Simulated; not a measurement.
Reactions of CH4BFO, SMILES `COBF`.

Gas-phase electronic energies from the program, PBE0-D4/def2-TZVP geometries. CCSD(T)/CBS is the MP2 limit (def2-TZVPP, def2-QZVPP) plus CCSD(T) − MP2 in def2-TZVPP, frozen cores. This one scheme is used for every species. DFT in def2-TZVPP. B3LYP here is the variant with VWN-RPA as its local correlation; programs differ in this. Elements past krypton have def2 core potentials. For Br, Ge, In outer-core shells are correlated without core-valence functions, which leaves a few kJ/mol of doubt a bond. Scalar relativity is left out up to krypton. One conformer a species, not always the lowest.

```json
{"reaction": "`COBF` + `[SH][In]([SH])[Br]` → `FBBr` + `C[O][In]([SH])[SH]`", "B3LYP-D4 (kJ/mol)": "187", "MP2/CBS(def2) (kJ/mol)": "179", "CCSD(T)/CBS(def2) (kJ/mol)": "180"}
{"reaction": "`COBF` + `NBCN` → `CNBCN` + `OBF`", "B3LYP-D4 (kJ/mol)": "-20", "MP2/CBS(def2) (kJ/mol)": "-26", "CCSD(T)/CBS(def2) (kJ/mol)": "-24"}
{"reaction": "`COBF` + `O[SiH2]S` → `O[SiH2]SBF` + CH₃OH", "B3LYP-D4 (kJ/mol)": "82", "MP2/CBS(def2) (kJ/mol)": "75", "CCSD(T)/CBS(def2) (kJ/mol)": "78"}
{"reaction": "`COBF` + `BC` → `CBBOC` + H–F", "B3LYP-D4 (kJ/mol)": "179", "MP2/CBS(def2) (kJ/mol)": "176", "CCSD(T)/CBS(def2) (kJ/mol)": "172"}
{"reaction": "`COBF` + `[CH3][GeH2][SH]` → `BOC` + `F[CH2][GeH2][SH]`", "B3LYP-D4 (kJ/mol)": "256", "MP2/CBS(def2) (kJ/mol)": "273", "CCSD(T)/CBS(def2) (kJ/mol)": "264"}
{"reaction": "`COBF` + `F[SiH2]C1C=NC1` → `COB(F)[SiH2]F` + `C1=NCC1`", "B3LYP-D4 (kJ/mol)": "30", "MP2/CBS(def2) (kJ/mol)": "45", "CCSD(T)/CBS(def2) (kJ/mol)": "36"}
{"reaction": "`COBF` + `CCO` → `CCOBF` + CH₃OH", "B3LYP-D4 (kJ/mol)": "-1", "MP2/CBS(def2) (kJ/mol)": "-1", "CCSD(T)/CBS(def2) (kJ/mol)": "-1"}
{"reaction": "`COBF` + `B[SiH2]O` → `B[SiH2]OBF` + CH₃OH", "B3LYP-D4 (kJ/mol)": "0", "MP2/CBS(def2) (kJ/mol)": "1", "CCSD(T)/CBS(def2) (kJ/mol)": "0"}
{"reaction": "`COBF` + HBr → `COBBr` + H–F", "B3LYP-D4 (kJ/mol)": "71", "MP2/CBS(def2) (kJ/mol)": "52", "CCSD(T)/CBS(def2) (kJ/mol)": "59"}
{"reaction": "`COBF` + `C[Si]S` → `COB(F)S` + `C[SiH]`", "B3LYP-D4 (kJ/mol)": "73", "MP2/CBS(def2) (kJ/mol)": "79", "CCSD(T)/CBS(def2) (kJ/mol)": "72"}
```

Largest T1 diagnostic: 0.015, for `C[O][In]([SH])[SH]`.

Wall-clock times of runs on species here (2 to 14 atoms): PBE0-D4/def2-TZVPP single point (28 runs), 0.15 to 4.7 s each on 2 to 4 threads; CCSD(T)/def2-QZVPP single point (9 runs), 0.75 s to 3.9 min each on 2 threads, plus one NVIDIA H100 GPU for 4 of the runs; MP2/def2-QZVPP single point (19 runs), 5 to 61 s each on 2 to 4 threads; PBE0-D4/def2-TZVP vibrational analysis (22 runs), 1.2 s to 3.9 min each on 2 to 4 threads. They ran on various AMD EPYC, Arm Neoverse and Intel Xeon processors (where recorded). Some hosts and some GPUs were shared, so the times are rough. The program was a development build.
